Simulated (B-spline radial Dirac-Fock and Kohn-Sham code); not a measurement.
# Relativistic shifts of the levels of U³³⁺

System: U³³⁺ in the configuration [Kr] 4d10 4f13.

Both columns are ΔSCF binding energies of the configuration average from a B-spline atomic structure program: non-relativistic Hartree-Fock with a point nucleus, and Dirac-Fock with a finite nucleus and the Coulomb interaction alone, averaged over the two j levels with weights 2j+1.

```
shell  Hartree-Fock (eV)  Dirac-Fock (eV)  shift (eV)  shift (%)
   1s           102090.5         117407.2   +15316.70     +15.00
   2s            18679.6          22923.9    +4244.24     +22.72
   2p            18082.4          19559.6    +1477.25      +8.17
   3s             5496.1           6606.2    +1110.19     +20.20
   3p             5205.5           5644.4     +438.86      +8.43
   3d             4670.2           4661.7       -8.46      -0.18
   4s             2108.7           2431.8     +323.10     +15.32
   4p             1972.9           2103.8     +130.88      +6.63
   4d             1722.4           1729.6       +7.12      +0.41
   4f             1380.0           1359.3      -20.71      -1.50
```

Relativity binds 1s, 2s, 2p, 3s, 3p, 4s, 4p, 4d more strongly, among those listed most of all 2s in relative terms, and 3d, 4f more weakly, because the contracted s and p shells screen the nucleus better.

Values without a named source are computed, but for edge energies of neutral atoms, which are taken from tables.
